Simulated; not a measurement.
Values are calculated unless marked as measured or tabulated.
Species: Cm2+. Configuration: [Rn] 5f8.

Code: a radial shooting solver on a logarithmic mesh with Libxc functionals. Model: Dirac Kohn-Sham, PBE, spin-unpolarised, spherical densities, point nucleus; open shells are shared between the two j in proportion to 2j + 1; speed of light set to 411.108 atomic units (3 times the physical value, a model run).

Energy parts (hartree):
part                       energy
total                 -28651.4524
kinetic                29168.7229
electron-nucleus      -68415.4466
Hartree                11066.1482
exchange-correlation    -470.8769

Orbitals (lengths in bohr, moments of r in powers of bohr; r(90%) holds 90 % of the orbital's charge):
orbital,occ.,eigenvalue (hartree),<r>,r(90%),small-component weight
1s1/2,2,-4091.741,0.01546,0.0276,1.37e-02
2s1/2,2,-721.5680,0.06450,0.0990,3.10e-03
2p1/2,2,-698.9603,0.05416,0.0877,3.11e-03
2p3/2,4,-685.0820,0.05522,0.0890,3.06e-03
3s1/2,2,-184.6679,0.1608,0.234,1.08e-03
3p1/2,2,-173.5834,0.1521,0.226,1.08e-03
3p3/2,4,-170.4111,0.1540,0.229,1.06e-03
3d3/2,4,-150.0173,0.1331,0.205,1.06e-03
3d5/2,6,-149.1540,0.1337,0.206,1.05e-03
4s1/2,2,-47.89294,0.3411,0.485,3.95e-04
4p1/2,2,-42.70802,0.3396,0.488,3.85e-04
4p3/2,4,-41.87208,0.3432,0.493,3.79e-04
4d3/2,4,-32.32710,0.3377,0.497,3.57e-04
4d5/2,6,-32.11836,0.3389,0.499,3.56e-04
4f5/2,6,-18.90821,0.3227,0.495,3.20e-04
4f7/2,8,-18.84614,0.3232,0.496,3.19e-04
5s1/2,2,-10.75652,0.6966,0.980,1.30e-04
5p1/2,2,-8.69336,0.7234,1.03,1.20e-04
5p3/2,4,-8.48706,0.7310,1.04,1.18e-04
5d3/2,4,-4.91333,0.8056,1.17,9.67e-05
5d5/2,6,-4.87028,0.8085,1.17,9.61e-05
6s1/2,2,-1.84475,1.579,2.25,2.82e-05
6p1/2,2,-1.28274,1.779,2.57,2.19e-05
6p3/2,4,-1.25250,1.803,2.61,2.13e-05
5f5/2,3.42857,-0.81107,1.163,1.85,5.02e-05
5f7/2,4.57143,-0.80464,1.166,1.86,4.99e-05

The highest occupied level is 5f7/2 at -21.895 eV. The density falls to 0.001 e/bohr^3 at r = 3.66 bohr.

Time and hardware: the run behind this took 0.25 s on one thread (processor not recorded).
